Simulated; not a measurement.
A made-up structure of C2HOSi, doublet:

| atom | x (Å) | y (Å) | z (Å) |
| --- | --- | --- | --- |
| C1 | -0.3077 | 0.4539 | -0.1486 |
| Si2 | -1.6286 | -0.1218 | 0.9779 |
| C3 | 0.6750 | -0.4304 | -0.0692 |
| O4 | 1.5037 | -1.2263 | 0.0329 |
| H5 | 1.0172 | -1.1585 | -0.7594 |

It is relaxed with PBE-D4/def2-SVP and then PBE0-D4/def2-TZVP. Atoms count as bonded within 1.22 times the sum of their covalent radii (H–H: 0.88 Å). The end point is not checked to be a true minimum.

Problem. Does its bonding change? (Judge from chemistry; the calculation decides.)

Solution. By the calculation: Yes. Formed: none; broken: C3–H5.

Where it ends: The first stage lowers the energy by 4.41 eV in 12 steps. It ends as C₂HOSi ([OH][C][C][Si]):
C1  (-0.529, -0.036, 0.404)
Si2  (-2.085, 0.617, 0.963)
C3  (0.533, -0.506, 0.002)
O4  (1.700, -0.916, -0.348)
H5  (1.640, -1.641, -0.987)
(Å)

Labels in which every atom is bracketed show which atoms are joined, not bond orders.

For scale, one of the runs: PBE0-D4/def2-TZVP relaxation, 136 basis functions, launched by `dft run in.yaml --threads 2 --pin off --events-out ev --progress --plain --max-ram 4352MiB`. Hardware: 2 CPU threads of an AMD EPYC 7R43, shared host. Wall time about 52 s.
